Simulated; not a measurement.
Kr III, 34 electrons, occupied as [Ar] 3d10 4s2 4p3.75 5s0.25 (fractional occupations, a model configuration). Calculated with a radial shooting solver on a logarithmic mesh with Libxc functionals: Dirac Kohn-Sham, BLYP, spin-unpolarised, spherical densities, finite nucleus; open shells fill j = l - 1/2 first; Fermi nuclear charge, rms radius 4.1884 fm.

Unscreened Slater integrals over Kohn-Sham orbitals (hartree). Large and small components are both included. Empty in this configuration: 4d3/2.

| integral | value |
|---|---|
| F0(5s1/2,5s1/2) | 0.23910 |
| F0(5s1/2,4p3/2) | 0.29469 |
| G1(5s1/2,4p3/2) | 0.028521 |
| F0(5s1/2,4p1/2) | 0.29546 |
| G1(5s1/2,4p1/2) | 0.027473 |
| F0(5s1/2,4s1/2) | 0.30071 |
| G0(5s1/2,4s1/2) | 0.017077 |
| F0(5s1/2,4d3/2) | 0.26908 |
| G2(5s1/2,4d3/2) | 0.085320 |
| F0(4p3/2,4p3/2) | 0.51867 |
| F2(4p3/2,4p3/2) | 0.27282 |
| F0(4p3/2,4p1/2) | 0.52331 |
| G2(4p3/2,4p1/2) | 0.27497 |
| F0(4p3/2,4s1/2) | 0.55551 |
| G1(4p3/2,4s1/2) | 0.37072 |
| F0(4p3/2,4d3/2) | 0.39448 |
| F2(4p3/2,4d3/2) | 0.17944 |
| G1(4p3/2,4d3/2) | 0.21055 |
| G3(4p3/2,4d3/2) | 0.12697 |
| F0(4p1/2,4p1/2) | 0.52810 |
| F0(4p1/2,4s1/2) | 0.56144 |
| G1(4p1/2,4s1/2) | 0.37815 |
| F0(4p1/2,4d3/2) | 0.39631 |
| G1(4p1/2,4d3/2) | 0.20685 |
| F0(4s1/2,4s1/2) | 0.60289 |
| F0(4s1/2,4d3/2) | 0.40881 |
| G2(4s1/2,4d3/2) | 0.13323 |
| F0(4d3/2,4d3/2) | 0.33252 |
| F2(4d3/2,4d3/2) | 0.16812 |

Timing: the run behind this needed 0.18 s on one thread (processor not recorded).
